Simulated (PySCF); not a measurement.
Family: boranes of cluster implantation. Isolated molecules, 0 K electronic values unless said otherwise. Each species was relaxed from one start; no search for lower structures was made at this level.

Calculation: PySCF 2.14.0 with PBE-D3(BJ)/def2-SVP // B3LYP-D3(BJ)/def2-SVP. Excitations are Tamm–Dancoff values on a coarser integration grid. The basis has no diffuse functions, so Rydberg states are missing or too high.

```
species                 S1 excitation (TDA) (eV)  HOMO–LUMO gap (eV)  T1 excitation (TDA) (eV)  HOMO (eV)  S1 oscillator strength
----------------------  ------------------------  ------------------  ------------------------  ---------  ----------------------
diborane(6), B2H6                              …                5.75                      5.43      -7.73                   0.000
decaborane(14), B10H14                      4.30                4.00                      3.74      -7.57                   0.002
ortho-carborane                                …                   …                      6.40      -7.75                   0.000
```

Task: Fill in the missing entries.

Result: 
- diborane(6), B2H6, S1 excitation (TDA) (eV): 5.92
- ortho-carborane, S1 excitation (TDA) (eV): 6.61
- ortho-carborane, HOMO–LUMO gap (eV): 6.55
